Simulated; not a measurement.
Compare A (`[SiH3]C1=NCO1`) with its isomer B (`C1=NCO[SiH2]1`).

Computed with an electronic-structure code on PBE0-D4/def2-TZVP structures; ΔE is electronic, products minus reactants. CBS: MP2 limit from def2 TZ/QZ plus the TZ coupled-cluster correction, frozen cores. Functionals use def2-TZVPP.

Task: Which is lower in electronic energy at CCSD(T)/CBS, and by how much? (Estimate.)

Result: Computed: B, by 50.0 kcal/mol.

Task: Give E(B) − E(A) in kcal/mol with PBE0-D4, CCSD(T)/def2-TZVPP, r2SCAN-D4, CCSD/def2-TZVPP, MP2/def2-TZVPP, HF/def2-TZVPP, B2PLYP. (Best estimate.)

Result: The calculation gave: PBE0-D4 -48.1, CCSD(T)/def2-TZVPP -49.0, r2SCAN-D4 -48.9, CCSD/def2-TZVPP -50.0, MP2/def2-TZVPP -49.6, HF/def2-TZVPP -52.6, B2PLYP -49.2. None reverses the order clearly.

Largest T1 diagnostic: 0.015.

From PBE to PBE0 (25 % exact exchange), in def2-TZVPP and without D4, E(B) − E(A) moves by −2.8 kcal/mol. The D4 term adds −1.0 kcal/mol with B3LYP and −0.5 kcal/mol with PBE0; it sums over pairs of atoms, weighted by their polarisabilities, and B3LYP, whose exchange is more repulsive, gets the larger term.

B3LYP here is the variant with VWN-RPA as its local correlation; programs differ in this.

Wall times of runs on species here (10 atoms): PBE0-D4/def2-TZVPP single point (2 runs), 1.8 to 2.2 s each; CCSD(T)/def2-TZVPP single point (2 runs), 73 to 99 s each. They ran on 4 threads of Arm Neoverse V2. The hosts were shared, so the times are rough. The program was a development build.
